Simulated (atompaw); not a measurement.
# Sb (Z = 51): PAW (atompaw) pseudisation with LDA (PW92), scalar-relativistic reference atom.

atompaw 4.2.0.5 input, output lines left out:

```
Sb 51
LDA-PW scalarrelativistic loggrid 1500 logderivrange -4 5 226
5 5 4 0 0 0
5 1 3
0 0 0
c
c
c
c
v
c
c
c
v
c
v
2
1.75 1.30 1.50 1.40
y
-0.55
n
y
2.5
n
y
-2
n
custom rrkj vanderbiltortho besselshape
3 0 troulliermartins
1.50
1.75
1.75
1.75
1.45
1.75
```

(1) Does this generation succeed?

Results:

(1) No. atompaw 4.2.0.5 stopped with "atompaw: The overlap operator has at least one negative eigenvalue!": the overlap operator built from these waves and projectors is not positive definite.

Cost: the atompaw run behind this lasted 4.3 s of wall time on one thread (processor not recorded).
